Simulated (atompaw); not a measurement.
## Building the PAW (atompaw) potential for germanium (PBEsol, scalar-relativistic).

The input file (atompaw 4.2.0.5):

```
Ge 32
GGA-PBESOL scalarrelativistic loggrid 1500 logderivrange -4 5 226
4 4 3 0 0 0
4 1 2
0 0 0
c
c
c
v
c
c
v
v
2
2.50 2.05 2.45 2.00
y
2.25
n
y
4.8
n
y
0.35
n
custom rrkj gramschmidtortho sinc
bessel
1.75
1.75
2.50
2.50
1.15
1.15
PWSCFOUT
UPFDX 0.0125d0 UPFXMIN -7.d0 UPFZMESH 32.d0
END
```

Command:

```bash
atompaw < Ge.input > Ge.log
```

Resulting log (summary file):

```
Completed calculations for Ge (AE)

 Exchange-correlation type: GGA, Perdew-Burke-Ernzerhof modified (PBEsol)

 Radial integration grid is logarithmic
 r0 =   2.6318935E-04 h =   8.4220592E-03   n =      1500 rmax =   8.0000000E+01

 Scalar relativistic calculation

 AEatom converged in  44 iterations
   nz     =  32.00
   delta  =       3.445787924263E-15

 All Electron Orbital energies:
  n  l      occupancy      energy
  1  0      2.0000000E+00 -8.0495855E+02
  2  0      2.0000000E+00 -1.0073989E+02
  3  0      2.0000000E+00 -1.2356311E+01
  4  0      2.0000000E+00 -8.6314980E-01
  2  1      6.0000000E+00 -8.8057098E+01
  3  1      6.0000000E+00 -8.4836326E+00
  4  1      2.0000000E+00 -2.8643246E-01
  3  2      1.0000000E+01 -2.1544217E+00

 Total energy
   Total                    :    -4194.58813774727514

 ---
 Completed calculations for Ge (SC)

 Exchange-correlation type: GGA, Perdew-Burke-Ernzerhof modified (PBEsol)

 Radial integration grid is logarithmic
 r0 =   2.6318935E-04 h =   8.4220592E-03   n =      1500 rmax =   8.0000000E+01

 Scalar relativistic calculation

 SCatom converged in   6 iterations
   nz     =  32.00
   delta  =       3.901852614802E-17

 Valence Electron Orbital energies:
  n  l      occupancy      energy
   4  0      2.0000000E+00 -8.6314980E-01
   4  1      2.0000000E+00 -2.8643246E-01
   3  2      1.0000000E+01 -2.1544217E+00

 Total energy
   Total                    :    -4194.58813775531780
   Valence                  :     -312.15185392063961

 PAW parameters:
       lmax =            2
         rc =    2.5104418143181322
        irc =         1089
   rc_shape =    2.0509556469435419
    rc_vloc =    2.4685053845699652
    rc_core =    1.9997784362637665
   Vloc: truncated form - Vps(r)=A.sin(qr)/r for r<rc
   Projector type: RRKJ pseudization + Gram-Schmidt ortho.
   Sinc^2 compensation charge shape zeroed at   2.0510E+00

 Number of basis functions     6
 No.   n  nodes  l      Energy         Cp coeff         Occ
  1    4    3    0   -0.8631498E+00  0.1000000E+01  0.2000000E+01
  2  999    4    0    0.2250000E+01 -0.1820262E+01  0.0000000E+00
  3    4    2    1   -0.2864325E+00  0.1000000E+01  0.2000000E+01
  4  999    3    1    0.4800000E+01  0.3482054E+00  0.0000000E+00
  5    3    0    2   -0.2154422E+01  0.1000000E+01  0.1000000E+02
  6  999    1    2    0.3500000E+00  0.3917469E+00  0.0000000E+00

 Eigenvalues of overlap operator (in the basis of projectors):
    1        1.10614761E-01
    2        3.13438695E-01
    3        4.63942425E+00
    4        5.97485116E+00
    5        1.66900340E+01
    6        5.46112716E+01

 Orbital leakage outside PAW augmentation regions
   orb  is_core?  %out_of_sphere
   1 0    T           0.00
   2 0    T           0.00
   3 0    T           0.00
   4 0    F          26.93
   2 1    T           0.00
   3 1    T           0.00
   4 1    F          55.41
   3 2    F           0.25

 Summary of PAW energies
   Total valence energy     :   -312.15185946244787
   Smooth energy            :     81.95078680326398
   One center               :   -394.10264626571183
   Smooth kinetic           :     70.83356544828571
   Vloc energy              :     17.12517752267691
   Smooth exch-corr         :    -10.01413181701055
   One-center xc            :   -145.85008715913551
```

The run took about 14 s on one core of a shared server CPU.
